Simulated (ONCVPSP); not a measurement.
**What one change does to a pseudopotential (Am, ONCV)**

* Element: americium
* Generator: ONCVPSP 4.0.1
* Type: optimised norm-conserving Vanderbilt (ONCV)
* Functional: PBE
* Relativity: scalar-relativistic
* Frozen core: [Xe] 4f14 5d10
* Valence charge: 17
* Reference configuration: 5f7 6s2 6p6 7s1.5 7p0.5
* Partial waves: 6s+7s: rc 2.05 bohr, ncon 4, nbas 8, qcut 6 1/bohr, 3 projectors, debl 2.4 Ha; 6p+7p: rc 2.75 bohr, ncon 5, nbas 9, qcut 4.5 1/bohr, 3 projectors, debl 0.6 Ha; d scattering state at 0.08 Ha: rc 2.95 bohr, ncon 4, nbas 8, qcut 3.2 1/bohr, 2 projectors, debl 1.9 Ha; 5f: rc 1.55 bohr, ncon 3, nbas 8, qcut 11.8 1/bohr, 2 projectors, debl 2.6 Ha
* Local potential: polynomial inside 1.00 bohr (lpopt 5, dvloc0 6 Ha)
* Core correction: Teter function fitted to the true core (icmod 2), fcfact 0.25

In the d channel the program set the typed energies aside and used 0.050, 1.950 Ha.

Change: p: ncon 4, nbas 8.

Cutoffs: the cutoffs (Ha) at which the residual kinetic energy of the hardest occupied pseudo-wave falls to 1 and 0.1 mHa per electron; they do not see the model core or the augmentation charge, which bear on the density cutoff. Errors are all-electron minus pseudo energies relative to the spin-unpolarised reference configuration.

Question: Predict the effect on cutoff, ghosts and configuration errors.

Answer: The potential gets neither clearly harder nor softer (49 Ha and 56 Ha → 49 Ha and 56 Ha); both files keep a bound ghost (s); the lowest positive-energy flag moves from p at 12.8 eV to p at 0.2 eV; the number of tests with a reliable result goes from 4 to 2.

| quantity | base | changed |
| --- | --- | --- |
| cutoff, loose | 49 Ha | 49 Ha |
| cutoff, tight | 56 Ha | 56 Ha |
| loose cutoff by channel | s 13 Ha, p 5.1 Ha, f 49 Ha | s 13 Ha, p 5.5 Ha, f 49 Ha |
| bound ghosts | s | s |
| GHOST(+) flags under 300 eV | p at 12.8 eV, d at 115.4 eV | p at 0.2 eV, d at 115.4 eV |
| tests with a reliable result | 4 of 4 | 2 of 4 |
| error for 5f7 6s2 6p6 7s2 7p0, meV [ΔE -1.50 eV] | +1.0 | +1.0 |
| error for 5f7 6s2 6p6 7s0 7p0, meV [ΔE 16.77 eV] | -11 | -11 |
| s: phases at 2.08 bohr within 0.05 rad from the reference energy up to (Ha; the scan ends near 5) | to the end of the scan | to the end of the scan |
| p: phases at 2.78 bohr within 0.05 rad from the reference energy up to (Ha; the scan ends near 5) | 4.7 | to the end of the scan |
| d: phases at 2.99 bohr within 0.05 rad from the reference energy up to (Ha; the scan ends near 5) | 4.1 | 4.1 |
| f: phases at 1.58 bohr within 0.05 rad from the reference energy up to (Ha; the scan ends near 5) | to the end of the scan | to the end of the scan |
| rms error of d²Exc/dni dnj with the model core, mHa | 1.04 | 1.07 |

 A true bound ghost makes a file unfit for plane-wave use even where its test errors are small: the radial tests pick states by their node count and pass the ghost by.

The phases are scanned on a grid, which can step over a narrow ghost, so a range of agreement may be shorter than given.

Run times: of two timed runs behind this, the shorter took 6.9 s of wall time and the longer 7.9 s, on one thread (processor not recorded).
